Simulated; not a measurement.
mer-VBr3(THF)3 (C12H24Br3O3V). Total charge 0; triplet. Geometry PBE-D4/def2-SVP; atoms count from 1.

```xyz
43

Br   -1.9035   -0.8308   -1.4270
Br    1.9119    1.3591    0.9146
Br    0.0429    2.2439   -2.1706
C    -0.2672   -0.8001    2.4056
C    -0.4957   -2.1925    2.9853
C     0.4086   -3.0614    2.0988
C     0.2010   -2.4357    0.7236
C     2.8045   -0.5357   -1.5988
C     3.3272   -1.3127   -2.7980
C     2.2556   -1.0027   -3.8496
C     0.9680   -1.0697   -3.0371
C    -2.7851    1.6360    0.5321
C    -3.3004    2.8168    1.3417
C    -2.2025    3.8571    1.0914
C    -0.9324    3.0170    1.1537
O    -0.0213   -1.0270    0.9932
O     1.3517   -0.6738   -1.6744
O    -1.3342    1.6773    0.7021
V     0.0085    0.4947   -0.4793
H    -1.1324   -0.1148    2.4932
H     0.6295   -0.2910    2.8226
H    -0.2404   -2.2459    4.0615
H    -1.5573   -2.4954    2.8677
H     1.4681   -2.9648    2.4158
H     0.1413   -4.1361    2.1158
H     1.0694   -2.5165    0.0417
H    -0.6988   -2.8214    0.1957
H     3.1263   -0.9135   -0.6101
H     3.0590    0.5434   -1.6545
H     4.3447   -0.9874   -3.0909
H     3.3638   -2.4016   -2.5804
H     2.3977    0.0226   -4.2500
H     2.2482   -1.7091   -4.7027
H     0.1796   -0.3772   -3.3836
H     0.5436   -2.0929   -2.9744
H    -3.1339    0.6410    0.8671
H    -3.0159    1.7356   -0.5492
H    -4.3051    3.1415    1.0073
H    -3.3632    2.5607    2.4210
H    -2.3161    4.2973    0.0789
H    -2.1928    4.6837    1.8286
H    -0.1237    3.3723    0.4896
H    -0.5296    2.9097    2.1820
```

Single mean-field runs in def2-TZVP are fitted with def2-universal-jkfit.

Problem. Estimate the Mulliken populations of the heavy atoms from the PBE0/def2-TZVP orbitals of the program.

Solution. 
```
atom  charge (e)  spin (α − β)  d electrons
 Br1       -0.46         -0.03            –
 Br2       -0.46         -0.03            –
 Br3       -0.42         -0.05            –
  C4       -0.09          0.00            –
  C5       -0.18          0.00            –
  C6       -0.18          0.00            –
  C7       -0.09          0.00            –
  C8       -0.11          0.00            –
  C9       -0.17          0.00            –
 C10       -0.16          0.00            –
 C11       -0.10          0.00            –
 C12       -0.11          0.00            –
 C13       -0.17          0.00            –
 C14       -0.16          0.00            –
 C15       -0.10          0.00            –
 O16       -0.21         -0.03            –
 O17       -0.28         -0.02            –
 O18       -0.28         -0.02            –
 V19        0.60          2.18         3.33
```
Mulliken values depend strongly on the basis.

Problem. Where does the spin sit?

Solution. Summed by element: Br -0.12, C 0.00, O -0.07, V 2.18, H 0.01, of 2 unpaired in all. Largest on single atoms: V19 2.18, Br3 -0.05, Br2 -0.03.

Problem. And the Mayer bond orders between heavy atoms (over 0.3)?

Solution. Br1–V19 0.88 (2.51 Å); Br2–V19 0.87 (2.51 Å); Br3–V19 0.93 (2.43 Å); O16–V19 0.36 (2.12 Å); O17–V19 0.36 (2.14 Å); O18–V19 0.36 (2.14 Å); C4–C5 1.03 (1.53 Å); C4–O16 0.88 (1.45 Å); C5–C6 1.01 (1.54 Å); C6–C7 1.03 (1.53 Å); C7–O16 0.88 (1.45 Å); C8–C9 1.01 (1.52 Å); C8–O17 0.85 (1.46 Å); C9–C10 1.00 (1.53 Å); C10–C11 1.01 (1.52 Å); C11–O17 0.84 (1.47 Å); C12–C13 1.01 (1.52 Å); C12–O18 0.85 (1.46 Å); C13–C14 1.00 (1.53 Å); C14–C15 1.01 (1.52 Å); C15–O18 0.84 (1.47 Å).
